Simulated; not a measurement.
One start relaxed at several levels (unnamed code in def2-TZVP; PBE unrestricted, r2SCAN unrestricted, B3LYP (VWN5) unrestricted, PBE0 unrestricted): CuN, multiplicity 1.

```xyz
2

Cu    -0.0033    -0.0068    -1.0322
N      0.0033     0.0068     1.0322
```
Charge 0, spin multiplicity 1.

Bonds are judged by distance (1.2 times the sum of covalent radii, 1.32 for bridging hydrogen, 1.5 where pieces are held stiffly; atoms across a flat four-ring of two O, N, S or halogen bridges, and doubly bridged s-block atoms, are not joined).

The multiplicity alone is fixed; the levels may sit in different spatial states. CCSD(T) was run as well and is left out as doubtful (T1 = 0.059).

```
level         first stationary point  lowering from it (kcal/mol)  final structure  point group  Cu–N bonds (Å)  lowest mode (cm⁻¹)  rough cost (core-s, shared machine)
------------  ----------------------  ---------------------------  ---------------  -----------  --------------  ------------------  -----------------------------------
PBE                          minimum                          0.0       same bonds          C∞v           1.752                 646                                   60
r2SCAN                       minimum                          0.0       same bonds          C∞v           1.748                 652                                   90
B3LYP (VWN5)                 minimum                          0.0       same bonds          C∞v           1.793                 584                                   60
PBE0                         minimum                          0.0       same bonds          C∞v           1.788                 591                                   50
```

PBE: At this level the state lies 10.1 kcal/mol above the end found at multiplicity 3.
PBE: With <S²> = 1.00, this M_S = 0 solution mixes singlet and triplet and is not a pure singlet.
r2SCAN: At this level the state lies 10.2 kcal/mol above the end found at multiplicity 3.
r2SCAN, B3LYP (VWN5), PBE0: With <S²> = 1.01, this M_S = 0 solution mixes singlet and triplet and is not a pure singlet.
B3LYP (VWN5): At this level the state lies 11.6 kcal/mol above the end found at multiplicity 3.
PBE0: At this level the state lies 12.4 kcal/mol above the end found at multiplicity 3.
